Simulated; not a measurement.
Results of a calculation; reference values are marked as such.
Sb4+, 47 electrons, occupied as [Kr] 4d10 5s1. Level of theory: Dirac Kohn-Sham, PBE, spin-unpolarised, spherical densities, finite nucleus; Fermi nuclear charge, rms radius 4.6802 fm (a radial shooting solver on a logarithmic mesh with Libxc functionals).

Normalised radial functions P(r) = r R(r) (large component), r in bohr:

r            4p1/2    4d3/2
0.0009833   0.0027   0.0000
0.001136    0.0032   0.0000
0.001301    0.0038   0.0000
0.001502    0.0046   0.0000
0.001735    0.0055   0.0000
0.001988    0.0066   0.0000
0.002296    0.0081   0.0000
0.002652    0.0099   0.0001
0.003038    0.0120   0.0001
0.003508    0.0148   0.0001
0.004052    0.0183   0.0002
0.004642    0.0225   0.0002
0.005361    0.0279   0.0003
0.006142    0.0343   0.0005
0.007093    0.0426   0.0007
0.008192    0.0530   0.0010
0.009385    0.0651   0.0014
0.01084     0.0807   0.0021
0.01252     0.0996   0.0031
0.01434     0.1212   0.0044
0.01656     0.1482   0.0064
0.01913     0.1799   0.0093
0.02191     0.2141   0.0132
0.02531     0.2547   0.0190
0.02923     0.2988   0.0271
0.03349     0.3420   0.0376
0.03867     0.3867   0.0528
0.04466     0.4260   0.0732
0.05117     0.4532   0.0985
0.05909     0.4645   0.1329
0.06825     0.4501   0.1763
0.07819     0.4055   0.2261
0.0903      0.3192   0.2876
0.1035      0.1982   0.3524
0.1195      0.0310   0.4242
0.138      -0.1651   0.4925
0.1581     -0.3578   0.5453
0.1826     -0.5410   0.5773
0.2108     -0.6670   0.5715
0.2416     -0.7008   0.5200
0.279      -0.6205   0.4078
0.3222     -0.4123   0.2342
0.3691     -0.1129   0.0205
0.4263      0.2717  -0.2416
0.4923      0.6637  -0.5133
0.564       0.9784  -0.7493
0.6514      1.1967  -0.9461
0.7523      1.2646  -1.0623
0.8619      1.1943  -1.0878
0.9954      1.0130  -1.0309
1.15        0.7755  -0.9065
1.317       0.5482  -0.7512
1.521       0.3421  -0.5730
1.743       0.1971  -0.4130
2.012       0.0971  -0.2685
2.324       0.0414  -0.1583
2.663       0.0160  -0.0869
3.075       0.0049  -0.0406
3.552       0.0012  -0.0164
4.069       0.0003  -0.0059
4.699       0.0000  -0.0016
5.427       0.0000  -0.0004
6.218       0.0000  -0.0001
7.181       0.0000  0.0000

4p1/2: eigenvalue -150.44 eV, 2 radial nodes at r = 0.122, 0.386 bohr, <r> = 0.831 bohr, 90 % of the charge inside 1.22 bohr. 4d3/2: eigenvalue -76.621 eV, 1 radial node at r = 0.374 bohr, <r> = 1.00 bohr, 90 % of the charge inside 1.54 bohr.

Timing: the run behind this needed 0.12 s of wall time on one thread (processor not recorded).
